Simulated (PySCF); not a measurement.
CH$_{4}$Si, charge +1, doublet, geometry from GFN2-xTB (a state made from the parent by changing its charge; the spin is typed, not shown lowest); PySCF with CCSD/6-31G.

This input is right and runs as meant.

Input for PySCF:
```python
from pyscf import gto, scf, cc

mol = gto.Mole()
mol.atom = '''
    C    -1.228225   -0.063930   -0.031558
    Si    0.596425    0.031045    0.015325
    H    -1.867867    0.793920    0.156218
    H    -1.764949   -0.983012   -0.249560
    H     1.385252   -1.170294    0.242832
    H     1.266964    1.308345   -0.174685
'''
mol.basis = '6-31g'
mol.charge = 1
mol.spin = 1
mol.verbose = 4
mol.build()

mf = scf.UHF(mol)
mf.kernel()

mycc = cc.CCSD(mf)
mycc.kernel()
print('E(CCSD) = %.10f' % mycc.e_tot)
mf.analyze()
```

It converges to -328.86830 Eh.

Edit:
```diff
 mol.basis = '6-31g'
-mol.charge = 1
 mol.spin = 1
```

Question: What does the program do after this edit?

Answer: The charge was left out. The program stops before any SCF cycle: `RuntimeError: Electron number 24 and spin 1 are not consistent`.

Edit:
```diff
 mf = scf.UHF(mol)
+mf.max_cycle = 2
 mf.kernel()
```

Question: What does the program do after this edit?

Answer: The correlated step ran on an unconverged SCF. The run doesn't converge: `SCF not converged.`.

Edit:
```diff
 mol.atom = '''
-    C    -1.228225   -0.063930   -0.031558
-    Si    0.596425    0.031045    0.015325
-    H    -1.867867    0.793920    0.156218
-    H    -1.764949   -0.983012   -0.249560
-    H     1.385252   -1.170294    0.242832
-    H     1.266964    1.308345   -0.174685
+C    -1.22822450   -0.06393038   -0.03155835
+Si    0.59642478    0.03104454    0.01532471
+H    -1.86786667    0.79391978    0.15621786
+H    -1.76494933   -0.98301168   -0.24956047
+H     1.38525197   -1.17029396    0.24283199
+H     1.26696403    1.30834460   -0.17468520
+H     1.26696403    1.30834460   -0.17468520
 '''
```

Question: What happens when this is run?

Answer: The line of atom 6 was pasted twice. The program stops before any SCF cycle: `RuntimeError: Electron number 24 and spin 1 are not consistent`.

Edit:
```diff
 mol.atom = '''
-    C    -1.228225   -0.063930   -0.031558
-    Si    0.596425    0.031045    0.015325
-    H    -1.867867    0.793920    0.156218
-    H    -1.764949   -0.983012   -0.249560
-    H     1.385252   -1.170294    0.242832
-    H     1.266964    1.308345   -0.174685
+C    -2.32100792   -0.12081091   -0.05963664
+Si    1.12707949    0.05866568    0.02895950
+H    -3.52975644    1.50029095    0.29520897
+H    -3.33527086   -1.85762285   -0.47160094
+H     2.61774684   -2.21153507    0.45888596
+H     2.39421503    2.47241297   -0.33010719
 '''
```

Question: What does the program do after this edit?

Answer: Coordinates in bohr were typed where the program reads ångström. The run ends without an error, but with the wrong result: -328.37373 Eh against -328.86830 Eh for the correct input (310.3 kcal/mol). Signs: nuclear repulsion 26.15 Eh in place of 49.42 Eh; <S^2> 1.58 in place of 0.76.
